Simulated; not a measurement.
Q: The mean radii <r> (bohr) of the occupied orbitals of an atom or ion are listed with their occupations. Method: scalar-relativistic Kohn-Sham, r2SCAN, spin-polarised, spherical densities, finite nucleus; meta-GGA in the generalised Kohn-Sham scheme; Fermi nuclear charge, rms radius of each element as measured or else 0.836 A^(1/3) + 0.57 fm; computed with a radial shooting solver on a logarithmic mesh with Libxc functionals.

orbital  occ.      <r>
1s down     1  0.01280
1s up       1  0.01280
2s up       1  0.05368
2s down     1  0.05368
2p up       3  0.05063
2p down     3  0.05063
3s up       1   0.1382
3s down     1   0.1381
3p up       3   0.1433
3p down     3   0.1432
3d up       5   0.1306
3d down     5   0.1305
4s up       1   0.2919
4s down     1   0.2923
4p up       3   0.3125
4p down     3   0.3130
4d up       5   0.3179
4d down     5   0.3186
4f up       7   0.3003
4f down     3   0.3011

Name the element and its charge. Open shells, if any, are filled with parallel spins first.

A: Z = 96, curium, charge +40: Cm40+ in [Kr] 4d10 4f10. The 1s radius gives Z: for a bare nucleus <r> = (2 gamma + 1)/(2Z) with gamma = sqrt(1 - (Z/c)^2), 0.01264 bohr for Z = 96, and screening makes it slightly larger (0.01280 here). The occupations add up to 56, and the charge is Z minus that.

The calculation behind this took 0.19 s (wall time) on one thread (processor not recorded).
